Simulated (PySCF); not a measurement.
Atoms are numbered as in `[CH:1]#[C:2][SiH2:3][C@@H:4]1[CH2:5][CH2:6][CH2:7][CH2:8][C@H:9]1[Cl:10]`. Each H is labelled by its parent atom. Ha(C5), Ha(C6), Ha(C7), Ha(C8) are cis to Si3 on the ring; Ha(Si3) is pro-R; Hb(Si3) is pro-S; Hb(C5), Hb(C6), Hb(C7), Hb(C8) are trans to Si3 on the ring.

Computational details: structure optimised with GFN2-xTB, GIAO PBE0/pcSseg-1 shieldings, in PySCF 2.14 (no solvent model, non-relativistic Hamiltonian, one computed conformer).

Scale: TMS for ¹³C (σref 186.93), ¹H (σref 31.72), ²⁹Si (σref 349.16); ³⁵Cl (σref 949.78) vs HCl (reference shieldings calculated alike).

```csv
atoms,nucleus,count,Hirshfeld charge,δ (ppm)
Si3,²⁹Si,1,0.36,-66.4
Ha(C8),¹H,1,0.04,1.58
Cl10,³⁵Cl,1,-0.06,178
Hb(C5),¹H,1,0.03,2.49
C5,¹³C,1,-0.08,?
H(C4),¹H,1,0.04,1.87
H(C1),¹H,1,0.10,1.93
C2,¹³C,1,-0.15,?
Ha(C5),¹H,1,0.04,?
Hb(Si3),¹H,1,-0.07,?
C6,¹³C,1,-0.07,25.9
Ha(C7),¹H,1,0.04,?
Ha(C6),¹H,1,0.03,?
Ha(Si3),¹H,1,-0.07,4.31
Hb(C8),¹H,1,0.04,1.91
Hb(C6),¹H,1,0.04,1.62
C9,¹³C,1,0.01,66.9
H(C9),¹H,1,0.04,4.47
C8,¹³C,1,-0.08,35.7
C4,¹³C,1,-0.11,35.8
C7,¹³C,1,-0.07,23.9
C1,¹³C,1,-0.08,?
Hb(C7),¹H,1,0.03,2.19
```

Problem. Fill in the missing shifts.

Solution. 
- C1: 105.7 ppm, terminal alkyne carbon
- C2: 85.4 ppm, alkyne carbon; sp carbons lie upfield of alkene carbons because the cylindrical π system leaves one tensor component strongly shielded
- C5: 23.5 ppm, sp3 CH2 in a ring; saturated and bonded to C and H only
- Hb(Si3): 4.67 ppm, hydrogen on a silicon bonded to 2 C
- Ha(C5): 1.98 ppm, hydrogen on an sp3 CH2 in a ring
- Ha(C7): 1.51 ppm, hydrogen on an sp3 CH2 in a ring; far from electronegative atoms and π systems
- Ha(C6): 1.48 ppm, hydrogen on an sp3 CH2 in a ring; far from electronegative atoms and π systems

Carbons that carry Cl, above all several Cl atoms, come out too deshielded, partly because spin–orbit coupling is missing. Shifts are as computed. Against solution values, carbons near 30 ppm lie about +3 ppm off and those near 130 ppm about +5 ppm; carbons on Cl a further +6 ppm. Of 1309 compounds with measured shifts, 239 miss one by over three times the rms of a fit or turn the order of signals round; such compounds aren't used in these exercises.

The PBE0/pcSseg-1 NMR shielding run behind this (23 atoms in its input) took 2.1 min of wall time on one thread of Arm Neoverse N1, with a peak memory of 1.2 GiB. The host was shared with other jobs.
